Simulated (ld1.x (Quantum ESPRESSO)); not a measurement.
## An odd input for ld1.x (Quantum ESPRESSO) 7.5 (americium)

Command:

```bash
ld1.x < Am.in > Am.out
```

Input:

```
&input
   title='Am', zed=95., rel=1, dft='PBE', iswitch=3,
   config='[Rn] 5f7 6d0 7s1.5 7p0.5',
   nld=4, rlderiv=3.95, eminld=-2.0, emaxld=5.0, deld=0.02
 /
 &inputp
   pseudotype=2, tm=.true., lloc=-1, rcloc=2.30,
   nlcc=.false.,
   file_pseudopw='Am.UPF', file_wfcaegen='ae.wfc', file_wfcncgen='nc.wfc', file_beta='beta', file_chi='chi'
 /
5
7S  1  0   1.50   0.00  2.80  2.80  0.0
7P  2  1   0.50   0.00  3.65  3.65  0.0
6D  3  2   0.00   0.00  0.95  0.95  0.0
5F  4  3   7.00   0.00  1.55  1.55  0.0
 &test
   configts(1)='5f7 6d0 7s1.5 7p0.5'
 /
```

Output:

```
Program LD1 v.7.5

 %%%%%%%%%%%%%%%%%%%%%%%%%%%%%%%%%%%%%%%%%%%%%%%%%%%%%%%%%%%%%%%%%%%%%%%%%%%%%%
     Error in routine read_psconfig (5010):
     reading pseudo wavefunctions configuration
 %%%%%%%%%%%%%%%%%%%%%%%%%%%%%%%%%%%%%%%%%%%%%%%%%%%%%%%%%%%%%%%%%%%%%%%%%%%%%%

     stopping ...
```

Problem. This input was made by a single change from one that runs to its end. What was changed?

Solution. The change: count of waves off by +1. The program refuses the input: "read_psconfig: reading pseudo wavefunctions configuration".
